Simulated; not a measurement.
Reactions of CH$_{5}$BClFGe (`C[B](F)[GeH2][Cl]`).

Program: an electronic-structure code. Geometries: PBE0-D4/def2-TZVP. ΔE: electronic, gas phase. CCSD(T)/CBS adds triple-zeta CCSD(T) − MP2 to the extrapolated MP2 energy (def2 sets, frozen cores). This one scheme is used for every species, atoms too. For atomizations the MP2-based limit and the directly extrapolated one differ by several kJ/mol either way, and by 10 to 25 for some Ge, Se and Sn compounds, so smaller differences from it don't rank the levels. No spin–orbit coupling; open shells (•) take unrestricted orbitals. Spin–orbit coupling would lower the free atoms: a little for B, C, Cl, F; clearly for Ge. def2 core potentials past Kr. For Br, Ge, I outer-core shells are correlated without core-valence functions, so the limit isn't a true one: a few kJ/mol of doubt a bond, and 10 to 20 or more in all where bonds break to atoms. Scalar relativity is left out up to krypton. Each species was taken in one conformer, which may not be the lowest. Close contacts that the SMILES don't draw, and that count in the energies: I···B 2.50 Å in `BCI`.

```csv
reaction,HF/CBS(def2) (kJ/mol),CCSD(T)/CBS(def2) (kJ/mol)
`C[B](F)[GeH2][Cl]` + HBr → `[Cl][GeH2][Br]` + `CBF`,-113,-86
`C[B](F)[GeH2][Cl]` + `BCI` → `CB(F)CI` + `[BH2][GeH2][Cl]`,-10,15
`C[B](F)[GeH2][Cl]` → B• + C• + Cl• + F• + Ge• + 5 H•,2687,3529
`C[B](F)[GeH2][Cl]` + `[SH][GeH3]` → `[Cl][GeH2][S][GeH3]` + `CBF`,-73,-68
`C[B](F)[GeH2][Cl]` + H₂ → `CBF` + `[Cl][GeH3]`,-63,-25
`C[B](F)[GeH2][Cl]` + H₂ → `C[B](F)[GeH3]` + HCl,52,55
`C[B](F)[GeH2][Cl]` + `S[SiH2]Cl` → `Cl[SiH2][S][GeH2][Cl]` + `CBF`,-69,-65
`C[B](F)[GeH2][Cl]` + `COCI` → `C[O][GeH2][Cl]` + `CB(F)CI`,-132,-118
`C[B](F)[GeH2][Cl]` + NH₃ → `CB(N)F` + `[Cl][GeH3]`,-156,-131
`C[B](F)[GeH2][Cl]` + `C#CN` → `C#[C][GeH2][Cl]` + `CB(N)F`,-222,-213
```

Largest T1 diagnostic: 0.014, for B•.

Wall times of runs on species here (2 to 10 atoms): PBE0-D4/def2-TZVP relaxation (21 runs), 0.15 to 87 s each on 2 to 4 threads, plus one NVIDIA H100 GPU for one of the runs; PBE0-D4/def2-TZVP vibrational analysis (20 runs), 0.15 s to 2.3 min each on 2 to 4 threads. They ran on various AMD EPYC, Arm Neoverse and Intel Xeon processors (where recorded). Some hosts and some GPUs were shared, so the times are rough. The program was a development build.
